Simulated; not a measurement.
Two members of one family (InEt3 adduct), computed with an electronic-structure code in the gas phase; def2 core potentials for In, no spin–orbit coupling. Binding counts from free atoms in the multiplicity of their measured ground term, without zero-point energy. The structures are stationary points that may keep the symmetry of their start.

First: In(PH3)Et3 (singlet, charge 0, r2SCAN-D4/def2-SVP geometry).

Cartesian coordinates in Å:
```
In 0.005 0.163 -0.709
P 0.019 -0.452 2.126
H 0.100 -1.805 2.558
H -1.065 -0.086 2.971
H 1.050 0.041 2.976
C -1.311 1.914 -0.467
C -0.747 2.990 0.458
H -2.292 1.558 -0.105
H -1.498 2.333 -1.473
H -1.425 3.858 0.571
H -0.560 2.606 1.479
H 0.217 3.383 0.092
C -0.876 -1.788 -1.236
C -2.250 -2.030 -0.615
H -0.162 -2.578 -0.937
H -0.938 -1.844 -2.338
H -2.674 -3.017 -0.882
H -2.220 -1.991 0.490
H -2.983 -1.269 -0.934
C 2.192 0.418 -0.787
C 2.968 -0.841 -0.404
H 2.464 1.265 -0.131
H 2.458 0.736 -1.811
H 4.064 -0.696 -0.440
H 2.732 -1.180 0.622
H 2.733 -1.687 -1.073
```

```json
{"level": "PBE-D4/def2-SVP", "HOMO (eV)": "-4.92", "LUMO (eV)": "-0.66", "gap (eV)": "4.26", "binding per atom (eV)": "3.72"}
{"level": "PBE-D4/def2-TZVP", "HOMO (eV)": "-5.04", "LUMO (eV)": "-0.98", "gap (eV)": "4.06", "binding per atom (eV)": "3.70"}
{"level": "r2SCAN-D4/def2-TZVP", "HOMO (eV)": "-5.22", "LUMO (eV)": "-0.74", "gap (eV)": "4.48", "binding per atom (eV)": "3.66"}
{"level": "PBE0-D4/def2-SVP", "HOMO (eV)": "-6.07", "LUMO (eV)": "0.22", "gap (eV)": "6.29", "binding per atom (eV)": "3.69"}
{"level": "PBE0-D4/def2-TZVP", "HOMO (eV)": "-6.13", "LUMO (eV)": "-0.08", "gap (eV)": "6.05", "binding per atom (eV)": "3.67"}
```

Second: In(AsMe3)Et3 (singlet, charge 0, r2SCAN-D4/def2-SVP geometry).

Cartesian coordinates in Å:
```
In -0.7238 1.2151 0.5236
As 0.6560 -1.0993 -0.4742
C 2.4467 -0.8375 -1.2115
C 1.0046 -2.5562 0.7804
C -0.1815 -2.0904 -1.9363
H 2.8659 -1.7879 -1.5768
H 3.1014 -0.4227 -0.4314
H 2.3943 -0.1153 -2.0395
H 1.5966 -2.1740 1.6244
H 0.0477 -2.9327 1.1720
H 1.5497 -3.3772 0.2892
H -1.1800 -2.4269 -1.6205
H -0.2981 -1.4245 -2.8033
H 0.4286 -2.9621 -2.2209
C 0.2029 2.6234 -0.9028
C -0.1007 2.3010 -2.3651
H 1.2938 2.6345 -0.7235
H -0.1503 3.6413 -0.6545
H 0.3737 3.0061 -3.0734
H 0.2485 1.2909 -2.6486
H -1.1855 2.3216 -2.5741
C 0.0936 1.0570 2.5699
C 1.6157 1.1658 2.6304
H -0.2484 0.1021 3.0090
H -0.3708 1.8503 3.1844
H 2.0168 1.0755 3.6588
H 2.1120 0.3788 2.0321
H 1.9765 2.1297 2.2320
C -2.7462 0.4298 0.1075
C -3.0677 -0.8615 0.8579
H -2.8451 0.2826 -0.9836
H -3.4769 1.2165 0.3711
H -4.0801 -1.2524 0.6355
H -2.3577 -1.6740 0.6099
H -3.0124 -0.7273 1.9518
```

Task: Estimate the same table for the second.

Result: 
```csv
level,HOMO (eV),LUMO (eV),gap (eV),binding per atom (eV)
PBE-D4/def2-SVP,-4.75,-0.12,4.63,3.88
PBE-D4/def2-TZVP,-4.86,-0.42,4.44,3.86
r2SCAN-D4/def2-TZVP,-5.04,-0.14,4.90,3.81
PBE0-D4/def2-SVP,-5.90,0.69,6.59,3.85
PBE0-D4/def2-TZVP,-5.95,0.37,6.32,3.82
```

Wall time of the runs with 26 to 35 atoms in the input: PBE-D4/def2-SVP single point (3 runs), 3.9 to 32 s each; PBE-D4/def2-TZVP single point (3 runs), 9 to 48 s each; r2SCAN-D4/def2-TZVP single point (3 runs), 16 s to 2 min each; r2SCAN-D4/def2-SVP relaxation (2 runs), 35 s to 2 min each; PBE0-D4/def2-SVP single point (5 runs), 6.5 s to 3.2 min each; PBE0-D4/def2-TZVP single point (5 runs), 15 s to 6.6 min each. They ran on 4 threads of AMD EPYC 7R43 or Arm Neoverse V2. Launch command: `dft run in.yaml --threads 4 --pin off --events-out ev --progress --plain --max-ram 6963MiB`. Each time covers all that its run computed. The hosts were shared, and the program was a development build.
